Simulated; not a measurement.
Program: an electronic-structure code. Geometries: PBE0-D4/def2-TZVP. ΔE: electronic, gas phase. CCSD(T)/CBS adds triple-zeta CCSD(T) − MP2 to the extrapolated MP2 energy (def2 sets, frozen cores). Functionals use def2-TZVPP. B3LYP here is the variant with VWN-RPA as its local correlation; programs differ in this. For Br outer-core shells are correlated without core-valence functions, which leaves a few kJ/mol of doubt a bond. Scalar relativity is left out up to krypton. One conformer a species, not always the lowest.

`NB(S)Br` + `C[O][Al]([OH])[OH]` → `COB(S)Br` + `[NH2][Al]([OH])[OH]`  (redistribution)

`NB(S)Br`:

```xyz
7

N    -0.974   -0.488   -0.537
B     0.141    0.165   -0.027
S     0.936   -0.420    1.494
Br    0.820    1.710   -0.978
H    -1.434   -0.185   -1.377
H    -1.385   -1.295   -0.102
H     1.896    0.513    1.527
```

`C[O][Al]([OH])[OH]`:

Cartesian coordinates in Å:
```
C -1.798 -0.220 -0.263
O -0.462 -0.236 -0.680
Al 1.003 0.099 0.067
O 2.453 -0.037 -0.789
O 1.018 0.576 1.687
H -1.907 0.079 0.786
H -2.240 -1.214 -0.382
H -2.374 0.480 -0.878
H 2.481 -0.304 -1.706
H 1.826 0.777 2.156
```

`COB(S)Br`:

```xyz
9

C     0.708    0.506    1.182
O    -0.344   -0.371    0.817
B    -0.699   -0.563   -0.459
S     0.143    0.287   -1.820
Br   -2.152   -1.788   -0.787
H     1.654    0.182    0.738
H     0.792    0.480    2.267
H     0.489    1.527    0.860
H    -0.592   -0.261   -2.797
```

`[NH2][Al]([OH])[OH]`:

Z-matrix (Å, degrees):
```
N
Al 1 1.760
H 1 1.005 2 126.0
H 1 1.006 2 123.5 3 -180.0
O 2 1.695 1 123.6 3 0.0
O 2 1.692 1 117.6 3 -180.0
H 5 0.954 2 124.8 1 0.0
H 6 0.955 2 122.2 1 -180.0
```

```
             level  ΔE (kJ/mol)
          B3LYP-D4         30.6
            B2PLYP         30.8
SCS-MP2/def2-TZVPP         29.8
CCSD(T)/def2-TZVPP         27.8
```

**Question.** What does CCSD(T)/CBS give? (Estimate.)

**Answer.** The program gave: +26.7 kJ/mol. The listed levels differ from it by 3.9, 4.1, 3.1, 1.1 kJ/mol.

Largest T1 diagnostic among the species: 0.012.

In def2-TZVPP, CCSD(T) changes the Hartree–Fock value by −7.5 kJ/mol (the triples alone add −1.9 kJ/mol) and MP2 changes it by −6.6 kJ/mol.

CCSD(T)/CBS has its own doubt, a few kJ/mol and more with outer-core shells, so smaller differences from it don't rank the levels.

Wall-clock times of runs on species here (7 to 10 atoms): PBE0-D4/def2-TZVPP single point (4 runs), 2.6 to 4.2 s each on 2 to 4 threads; B3LYP-D4/def2-TZVPP single point (4 runs), 3.6 to 6.5 s each on 2 to 4 threads; PBE0-D4/def2-TZVP relaxation (4 runs), 27 to 39 s each on 2 to 4 threads; CCSD(T)/def2-TZVPP single point (4 runs), 7.5 s to 2.2 min each on 2 to 4 threads, plus one NVIDIA H100 GPU for 2 of the runs; PBE0-D4/def2-TZVP vibrational analysis (3 runs), 99 s to 3 min each on 2 to 4 threads. They ran on AMD EPYC 7R13 or Arm Neoverse V1 (where recorded). Some hosts and some GPUs were shared, so the times are rough. The program was a development build.
